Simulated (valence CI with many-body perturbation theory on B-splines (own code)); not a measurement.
Forbidden lines of Lr90+

Calculated by configuration interaction combined with many-body perturbation theory (CI+MBPT): three valence electrons over a frozen Dirac-Fock core [Ne], radial functions for each j: 11 s, 11 p, 10 d, 8 f, 5 g, 2 h, with the one-electron correlation potential Σ1 (screened to all orders), the two-electron term Σ2, the three-electron term Σ3, Breit, model QED; selected single and double excitations, second order for the rest, scaled by the run's own slope (own B-spline code, finite nucleus).

No measured spectrum was set against this ion. As an estimate, large intervals hold to a few tenths of a per cent, small ones and those within an open d or f shell to about a per cent.

Lines 1 to 25 of 25 in falling wavelength, among levels below 613.94 Ry, chosen from the decays that carry over 1 % of a level's rate. Wavelengths and rates use the calculated energies. Electric multipoles are in the length gauge, E1 and E2 with the static RPA response of the core. Weak lines are less certain than strong ones. Lines between different terms over intervals too small for the method are left out, as are lines whose strength nearly cancels. The highest levels of a list are the least certain.

Levels are named by their leading jj configuration (3d3/2^4 stands for four electrons in 3d with j = 3/2), which in mixed levels can hold well under half, so a name can repeat and another be missing. Letters in brackets count levels of one name in rising energy.

```tsv
λ vac (Å)	Upper	Lower	Type	A (s⁻¹)	Branch %
6.722	(3s 3p3/2 3d5/2) J=9/2	(3s 3p1/2 3d5/2) J=7/2	M1	2.82e+10	86.3
6.722	(3s 3p3/2 3d5/2) J=9/2	(3s 3p1/2 3d5/2) J=7/2	E2	1.30e+09	4.0
6.705	(3s 3p1/2 3p3/2) J=3/2 [a]	(3s 3p1/2^2) J=1/2	M1	2.95e+10	6.3
6.633	(3s 3p3/2 3d5/2) J=9/2	(3s 3p1/2 3d5/2) J=5/2 [a]	E2	2.49e+09	7.6
6.601	(3s 3p1/2 3p3/2) J=5/2	(3s 3p1/2^2) J=1/2	E2	3.36e+09	8.1
6.525	(3s^2 3p3/2) J=3/2	(3s^2 3p1/2) J=1/2	M1	2.84e+10	47.4
6.525	(3s^2 3p3/2) J=3/2	(3s^2 3p1/2) J=1/2	E2	4.16e+09	7.0
5.036	(3s 3p1/2 3d3/2) J=3/2 [a]	(3s^2 3p1/2) J=1/2	E2	2.53e+09	2.1
4.972	(3s 3p1/2 3d3/2) J=5/2	(3s^2 3p1/2) J=1/2	E2	9.91e+09	13.9
4.918	(3p1/2^2 3d3/2) J=3/2	(3s 3p1/2^2) J=1/2	E2	1.55e+10	4.5
4.289	(3p1/2 3d3/2 3d5/2) J=7/2 [a]	(3s 3p1/2 3d3/2) J=5/2	E2	2.03e+10	1.1
4.272	(3s 3d5/2^2) J=7/2	(3s^2 3d5/2) J=5/2	E2	6.44e+10	1.3
4.266	(3p1/2 3d5/2^2) J=5/2	(3s 3p1/2 3d5/2) J=5/2 [b]	E2	4.15e+10	1.2
4.264	(3p1/2 3d5/2^2) J=9/2	(3s 3p1/2 3d5/2) J=7/2	E2	3.81e+10	1.3
4.262	(3s 3p1/2 3d5/2) J=5/2 [b]	(3s^2 3p1/2) J=1/2	E2	3.61e+10	2.2
4.260	(3s 3d5/2^2) J=3/2	(3s^2 3d5/2) J=5/2	E2	5.41e+10	1.0
4.258	(3p1/2 3d3/2 3d5/2) J=9/2	(3s 3p1/2 3d3/2) J=5/2	E2	2.92e+10	1.8
4.256	(3s 3p1/2 3d5/2) J=3/2	(3s^2 3p1/2) J=1/2	E2	3.95e+10	1.2
4.242	(3p1/2^2 3d5/2) J=5/2	(3s 3p1/2^2) J=1/2	E2	3.11e+10	1.8
4.242	(3p1/2 3d5/2^2) J=7/2	(3s 3p1/2 3d5/2) J=5/2 [a]	E2	3.85e+10	1.1
4.239	(3s 3p3/2 3d5/2) J=1/2	(3s^2 3p3/2) J=3/2	E2	3.95e+10	1.0
4.213	(3p1/2 3d3/2 3d5/2) J=1/2	(3s 3p1/2 3d3/2) J=3/2 [a]	E2	2.74e+10	1.4
2.316	(3s^2 4p1/2) J=1/2	(3s^2 3p3/2) J=3/2	E2	1.65e+12	1.5
2.025	(3s^2 4p3/2) J=3/2	(3s^2 3p3/2) J=3/2	E2	9.19e+11	1.5
1.546	(3s^2 4p3/2) J=3/2	(3s^2 3p1/2) J=1/2	E2	9.71e+11	1.5
```

Time and hardware: the calculation behind this needed 69 s of wall time on one thread of Arm Neoverse V1. The host was shared with other jobs, which can slow a run.
